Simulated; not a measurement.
Species: K (charge 0, doublet).

Property: electron affinity (to the singlet state of charge -1; a negative value means that the extra electron is unbound and the number depends on the basis; each state is the SCF solution reached for its spin; for the singlet the Hartree-Fock reference is unstable and T1 is 0.022), in eV. Conventions: valence correlation only, UHF/UKS for unpaired electrons, spin-orbit terms neglected. The frozen core is the preceding noble-gas configuration, with the filled d and f shells of earlier blocks. The outer core of K, Ca and their heavier congeners is not correlated, a term that matters for these elements. Non-relativistic. Only the aug- sets hold the full diffuse shells that anions need, so the other rows hang on the basis. CBS marks a two-point X^-3 extrapolation of the correlation energy; Hartree-Fock from the larger set. [CCSD(T)-MP2]/basis is that difference in the basis named.

```tsv
level	program	electron affinity (eV)
SVWN5/def2-TZVPD	unnamed code	0.52
r2SCAN/def2-TZVPD	unnamed code	0.36
CAM-B3LYP/def2-TZVPD	unnamed code	0.39
wB97X/def2-TZVPD	unnamed code	0.53
MP2/def2-SVPD	unnamed code	0.21
MP2/def2-QZVPPD	unnamed code	0.21
RI-MP2/def2-QZVPPD	unnamed code	0.21
SCS-MP2/def2-SVPD	unnamed code	0.27
SCS-MP2/def2-TZVPPD	unnamed code	0.27
CCSD/def2-TZVPPD	unnamed code	0.44
CCSD/def2-QZVPPD	unnamed code	0.44
CCSD(T)/def2-SVPD	unnamed code	0.48
CCSD(T)/def2-QZVPPD	unnamed code	0.44
RI-MP2/CBS(def2-TZVPPD,def2-QZVPPD)+[CCSD(T)-MP2]/def2-TZVPPD	unnamed code	0.47
```

The program is a code for electronic structure.
